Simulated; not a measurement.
Reactions of `Cl[SiH2][GeH3]`.

Computed with an electronic-structure code on PBE0-D4/def2-TZVP structures; ΔE is electronic, products minus reactants. CBS: MP2 limit from def2 TZ/QZ plus the TZ coupled-cluster correction, frozen cores. This one scheme is used for every species. For Ge, Se outer-core shells are correlated without core-valence functions, which leaves a few kJ/mol of doubt a bond. Scalar relativity is left out up to krypton. One conformer a species, not always the lowest.

**Question.** Order these by ΔE at CCSD(T)/CBS, lowest first. (Estimate.)
A. `Cl[SiH2][GeH3]` + `CCF` → `F[SiH](Cl)[GeH3]` + `CC`
B. `Cl[SiH2][GeH3]` + `B[SeH]` → `B[Se][SiH2]Cl` + GeH₄
C. `Cl[SiH2][GeH3]` + `CNCS[SiH3]` → `C[NH][GeH3]` + `[SiH3]SC[SiH2]Cl`
D. `Cl[SiH2][GeH3]` + `N=C=O` → `O=C=[N][GeH3]` + `[SiH3]Cl`
E. `Cl[SiH2][GeH3]` + `BNC` → `B[N](C)[GeH3]` + `[SiH3]Cl`
F. `Cl[SiH2][GeH3]` + `CCN[SiH2]Cl` → `CC[N]([GeH3])[SiH2]Cl` + `[SiH3]Cl`
G. `Cl[SiH2][GeH3]` + CH₃OH → `C[O][GeH3]` + `[SiH3]Cl`

**Answer.** A (-2.22 eV), B (-0.46 eV), C (-0.35 eV), D (-0.27 eV), G (-0.05 eV), F (+0.05 eV), E (+0.17 eV).

Largest T1 diagnostic: 0.018, for `N=C=O`.

Wall-clock times of runs on species here: PBE0-D4/def2-TZVP vibrational analysis (16 runs), 13 s to 3 min each. They ran on 2 to 4 threads of various AMD EPYC, Arm Neoverse and Intel Xeon processors (where recorded), plus one NVIDIA H100 GPU for 2 of the runs. Some shared hosts and GPUs; development build.
